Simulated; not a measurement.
Reaction (redistribution): `[ZnH][S][SiH2][TeH]` + `[NH2][AlH][GaH2]` → `[NH2][AlH][SiH2][TeH]` + `[ZnH][S][GaH2]`

Computed with an electronic-structure code on PBE0-D4/def2-TZVP structures; ΔE is electronic, products minus reactants. CBS: MP2 limit from def2 TZ/QZ plus the TZ coupled-cluster correction, frozen cores. Functionals use def2-TZVPP. B3LYP here is the variant with VWN-RPA as its local correlation; programs differ in this. Elements past krypton have def2 core potentials. For Ga, Te outer-core shells are correlated without core-valence functions, which leaves a few kJ/mol of doubt a bond. Scalar relativity is left out up to krypton. Each species was taken in one conformer, which may not be the lowest. Close contacts that the SMILES don't draw, and that count in the energies: Te···Zn 3.02 Å in `[ZnH][S][SiH2][TeH]`.

`[ZnH][S][SiH2][TeH]`:

Cartesian coordinates in Å:
```
Zn 0.331 -0.792 -1.722
S -1.590 0.143 -1.058
Si -0.918 0.252 0.918
Te 1.587 -0.172 0.955
H 1.306 -1.464 -2.708
H -1.417 -0.832 1.803
H -1.177 1.563 1.561
H 1.877 1.302 0.252
```

`[NH2][AlH][GaH2]`:

Z-matrix (Å, degrees):
```
N
Al 1 1.772
H 1 1.008 2 124.1
H 1 1.007 2 125.9 3 -179.9
Ga 2 2.519 1 119.8 3 -180.0
H 2 1.592 1 115.3 3 -0.0
H 5 1.582 2 123.1 1 90.9
H 5 1.582 2 123.1 1 -90.1
```

`[NH2][AlH][SiH2][TeH]`:

Cartesian coordinates in Å:
```
N -0.461 -0.945 -2.017
Al 0.174 0.299 -0.937
Si -0.680 0.458 1.333
Te 1.401 -0.202 2.598
H -0.090 -1.154 -2.931
H -1.217 -1.573 -1.796
H 1.377 1.202 -1.436
H -1.656 -0.598 1.722
H -1.203 1.759 1.834
H 2.354 0.754 1.632
```

`[ZnH][S][GaH2]`:

```xyz
6

Zn    1.815   -0.277   -0.282
S     0.634    1.397    0.436
Ga   -1.281    0.341    0.252
H     2.667   -1.444   -0.787
H    -1.266   -1.138   -0.279
H    -2.569    1.119    0.660
```

(1) Is it downhill or uphill in electronic energy at CCSD(T)/CBS, and by how much? (Best estimate.)

(2) What do these levels give: PBE-D4, r2SCAN-D4, PBE0-D4, B3LYP-D4, B2PLYP, PBE, r2SCAN, HF/def2-TZVPP, SCS-MP2/def2-TZVPP, CCSD/def2-TZVPP, MP2/CBS(def2), CCSD/CBS(def2)? (Best estimate.)

Largest T1 diagnostic among the species: 0.015.

Answers

(1) The calculation gave: Downhill: ΔE = -4.8 kcal/mol.

(2) Computed: PBE-D4 -5.3, r2SCAN-D4 -5.9, PBE0-D4 -5.0, B3LYP-D4 -5.6, B2PLYP -6.6, PBE -6.1, r2SCAN -6.0, HF/def2-TZVPP -7.5, SCS-MP2/def2-TZVPP -6.0, CCSD/def2-TZVPP -6.3, MP2/CBS(def2) -4.3, CCSD/CBS(def2) -4.9 kcal/mol.

In def2-TZVPP, CCSD(T) changes the Hartree–Fock value by +1.2 kcal/mol (the triples alone add +0.1 kcal/mol) and MP2 changes it by +1.7 kcal/mol. The D4 term adds +1.4 kcal/mol with B3LYP and +0.7 kcal/mol with PBE0; it sums over pairs of atoms, weighted by their polarisabilities, and B3LYP, whose exchange is more repulsive, gets the larger term.

Wall-clock times of runs on species here (6 to 10 atoms): PBE-D4/def2-TZVPP single point (4 runs), 1.1 to 2.4 s each; PBE0-D4/def2-TZVPP single point (4 runs), 1.5 to 3.4 s each; r2SCAN-D4/def2-TZVPP single point (4 runs), 2 to 4.4 s each; PBE0-D4/def2-TZVP relaxation (4 runs), 13 to 58 s each; CCSD(T)/def2-TZVPP single point (2 runs), 42 to 46 s each; PBE0-D4/def2-TZVP vibrational analysis (3 runs), 37 s to 2.1 min each. They ran on 2 to 4 threads of various AMD EPYC and Intel Xeon processors. The hosts were shared, and the program was a development build.
